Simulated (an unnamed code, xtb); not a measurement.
C2HAlLi: which of two structures lies lower

We compare a, a doublet given by its coordinates, with b, `[Li][C]#[C][AlH]`, a doublet. Both are isolated molecules in the gas phase, relaxed with B3LYP-D3(BJ)/6-311G**.

a (Å):

| atom | x (Å) | y (Å) | z (Å) |
| --- | --- | --- | --- |
| C | -0.5984 | -1.4890 | 1.2502 |
| C | 0.4331 | -0.8659 | 1.6347 |
| Al | -0.8671 | 0.6943 | 0.9282 |
| Li | -2.3675 | -1.6232 | 0.5026 |
| H | 1.4219 | -0.8333 | 2.0565 |

Close contacts (Å): C1–C2 1.26, C1–Al3 2.22, C1–Li4 1.93, C2–Al3 2.15, Al3–Li4 2.79, C2–H5 1.08.

b (Å):

| atom | x (Å) | y (Å) | z (Å) |
| --- | --- | --- | --- |
| C | -1.4478 | -1.4926 | 1.4363 |
| C | -0.3818 | -0.8609 | 1.4508 |
| Al | 1.1878 | 0.1774 | 1.6541 |
| Li | -3.0502 | -2.4909 | 1.3324 |
| H | 2.3175 | 0.1586 | 0.5125 |

Question: Estimate E(b) − E(a) at the level CCSD(T)/def2-TZVP.

Answer: Calculated at CCSD(T)/def2-TZVP: E(b) − E(a) = +26.5 kJ/mol, so structure a lies lower.

Level by level:

```csv
level,geometry,E(b) − E(a) (kJ/mol),departure from the last row (kJ/mol),"job, with rough time for the two"
GFN2-xTB,GFN2-xTB,−56.2,−82.8,optimisation
HF/STO-3G,GFN2-xTB,+124.3,+97.8,"single point, 0.56 s"
r2SCAN-D4/def2-SVP,GFN2-xTB,+31.8,+5.3,"single point, 3.7 s"
B3LYP-D3(BJ)/6-311G**,B3LYP-D3(BJ)/6-311G**,+30.5,+4.0,"optimisation, 44 s"
HF/def2-TZVP,B3LYP-D3(BJ)/6-311G**,−16.0,−42.5,part of the CCSD(T) run
MP2/def2-TZVP,B3LYP-D3(BJ)/6-311G**,+10.5,−16.0,part of the CCSD(T) run
CCSD(T)/def2-TZVP,B3LYP-D3(BJ)/6-311G**,+26.5,,"single point, 35 s"
```

GFN2-xTB, HF/def2-TZVP put the two in the other order. The largest departure from CCSD(T)/def2-TZVP is that of HF/STO-3G, 97.8 kJ/mol.

With harmonic frequencies from B3LYP-D3(BJ)/6-311G** (ideal gas, rigid rotor, one conformer each, 298.15 K, 1 atm): on the last row, ΔE + ΔZPE = +16.2, ΔH = +18.2, ΔG = +14.3 kJ/mol.

Open shells are spin-unrestricted, with notable spin contamination under HF/STO-3G. The correlated steps freeze 7 core orbitals; the last core shell of Li is correlated, in a basis made for valence electrons. Run with the unnamed code, xtb 6.7.1; the last row on 2 threads of Arm Neoverse V1 on a shared host.
